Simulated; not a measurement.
Es74+, 25 electrons, occupied as [Ar] 3d7 (the NIST ground configuration). All-electron calculation, Dirac Kohn-Sham, PBE, spin-unpolarised, spherical densities, finite nucleus; open shells fill j = l - 1/2 first; Fermi nuclear charge, rms radius 5.85 fm (estimated from 0.836 A^(1/3) + 0.57 fm). Program: a radial shooting solver on a logarithmic mesh with Libxc functionals.

Unscreened Slater integrals over Kohn-Sham orbitals (hartree). Large and small components are both included. Empty in this configuration: 4s1/2.

F0(3d5/2,3d5/2): 7.4180
F2(3d5/2,3d5/2): 3.8387
F4(3d5/2,3d5/2): 2.4842
F0(3d5/2,3d3/2): 7.5752
F2(3d5/2,3d3/2): 3.8826
G2(3d5/2,3d3/2): 3.7389
G4(3d5/2,3d3/2): 2.4175
F0(3d5/2,3p3/2): 6.8797
F2(3d5/2,3p3/2): 3.2716
G1(3d5/2,3p3/2): 3.3907
G3(3d5/2,3p3/2): 2.2910
F0(3d5/2,3p1/2): 7.4252
G3(3d5/2,3p1/2): 2.6785
F0(3d5/2,4s1/2): 4.4727
G2(3d5/2,4s1/2): 0.45564
F0(3d3/2,3d3/2): 7.7479
F2(3d3/2,3d3/2): 3.9446
F0(3d3/2,3p3/2): 7.0046
F2(3d3/2,3p3/2): 3.2490
G1(3d3/2,3p3/2): 3.2659
G3(3d3/2,3p3/2): 2.2048
F0(3d3/2,3p1/2): 7.5877
G1(3d3/2,3p1/2): 4.2069
F0(3d3/2,4s1/2): 4.5138
G2(3d3/2,4s1/2): 0.44521
F0(3p3/2,3p3/2): 6.5785
F2(3p3/2,3p3/2): 3.2411
F0(3p3/2,3p1/2): 7.0163
G2(3p3/2,3p1/2): 3.1474
F0(3p3/2,4s1/2): 4.3781
G1(3p3/2,4s1/2): 0.48255
F0(3p1/2,3p1/2): 7.6061
F0(3p1/2,4s1/2): 4.5181
G1(3p1/2,4s1/2): 0.47714
F0(4s1/2,4s1/2): 3.6115

The calculation behind this took 0.08 s (wall time) on one thread (processor not recorded).
